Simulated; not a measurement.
Isomers of C₁₀H₁₆CrN₂O₂ (quintet), relaxed with PBE-D4/def2-SVP; total energies from the program at RPA@PBE/def2-TZVP.

```json
{"isomer": "A", "description": "trans-Cr(acnac)2 (C10H16CrN2O2)", "energy (Eh)": "-1694.64315"}
{"isomer": "B", "description": "cis-Cr(acnac)2 (C₁₀H₁₆CrN₂O₂)", "energy (Eh)": "-1694.63826"}
```

Correlated methods freeze 19 core orbitals; core or outer-core shells of Cr are correlated, in sets that lack core-valence functions.

Task: Work out the relative energies (1 Eh = 2625.5 kJ/mol) and the Boltzmann populations at 298 K from electronic energies alone (R = 8.314 J/mol/K).

Result: ΔE: A 0.0, B 12.8 kJ/mol. RT = 2.48 kJ/mol. Factors exp(−ΔE/RT): A 1, B 0.00573; sum 1.006. Populations: A 99.4 %, B 0.6 %. Zero-point energy, vibrational entropy and symmetry numbers are left out and can shift these; an error of 4 kJ/mol changes a ratio by a factor of 5.0. Over the other density-functional and correlated levels in def2 sets, the gap between A and B ranges from 12 to 14 kJ/mol.

Time and hardware: of two timed runs behind this (inputs of 31 atoms), the shorter took 8 s of wall time and the longer 11 s, on one NVIDIA H100 GPU, with 2 threads of AMD EPYC 7R13. The hosts and some GPUs were shared, and the program was a development build.
